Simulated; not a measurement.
Gd3+, 61 electrons, occupied as [Xe] 4f7. Method: scalar-relativistic Kohn-Sham, BLYP, spin-polarised, spherical densities, finite nucleus; open shells are filled with parallel spins first (spin-orbit coupling, left out, can overturn this in heavy ions); Fermi nuclear charge, rms radius 5.1569 fm; computed with a radial shooting solver on a logarithmic mesh with Libxc functionals.

Unscreened Slater integrals over Kohn-Sham orbitals (eV). They are taken over the spin-up orbitals.

| integral | value |
|---|---|
| F0(4f,4f) | 30.086 |
| F2(4f,4f) | 14.186 |
| F4(4f,4f) | 8.8768 |
| F6(4f,4f) | 6.3792 |
| F0(4f,5p) | 19.277 |
| F2(4f,5p) | 6.7493 |
| G2(4f,5p) | 3.5378 |
| G4(4f,5p) | 2.7362 |
| F0(4f,5s) | 21.535 |
| G3(4f,5s) | 4.1166 |
| F0(4f,4d) | 33.646 |
| F2(4f,4d) | 16.049 |
| F4(4f,4d) | 10.226 |
| G1(4f,4d) | 18.876 |
| G3(4f,4d) | 11.839 |
| G5(4f,4d) | 8.3667 |
| F0(5p,5p) | 16.119 |
| F2(5p,5p) | 8.7029 |
| F0(5p,5s) | 17.197 |
| G1(5p,5s) | 11.524 |
| F0(5p,4d) | 20.168 |
| F2(5p,4d) | 5.6756 |
| G1(5p,4d) | 1.5764 |
| G3(5p,4d) | 1.5403 |
| F0(5s,5s) | 18.595 |
| F0(5s,4d) | 22.769 |
| G2(5s,4d) | 2.4155 |
| F0(4d,4d) | 38.533 |
| F2(4d,4d) | 19.587 |
| F4(4d,4d) | 13.105 |

Derived for the open shells (J is the average intra-shell exchange parameter used in DFT+U). 4f: F4/F2 = 0.626, F6/F2 = 0.450, J = (286 F2 + 195 F4 + 250 F6)/6435 = 1.147 eV.

Timing: the run behind this took 0.25 s on one thread of Arm Neoverse V2. The host was shared with other jobs, which can slow a run.
